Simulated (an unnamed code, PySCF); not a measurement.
Gas-phase reaction R1 + 3 R2 → P1, each structure at its B3LYP-D3(BJ)/def2-SVP stationary point, reached from a drawn start (curvature not checked).
R1: C6H6 (SMILES c1ccccc1), charge 0, multiplicity 1.
P1: C6H12 (SMILES C1CCCCC1), charge 0, multiplicity 1.
R2: H2 (SMILES [H][H]), charge 0, multiplicity 1.

P less R. No zero-point or thermal terms.

Cores are frozen in the correlated methods.

Programs: unnamed code (Gaussian basis) for Hartree–Fock, density functionals and correlated methods; PySCF for the D3/D4 terms. All values are computed, each at the level named.

Question: Give the reaction energy at the level CCSD(T)/cc-pVTZ.

Answer: -3.06 eV

Question: What reaction energy does PBE0-D3(BJ)/def2-TZVPP give?

Answer: -3.33 eV

Question: Predict the reaction energy from SCS-MP2/cc-pVTZ.

Answer: -2.95 eV

The unnamed code is an electronic-structure program.
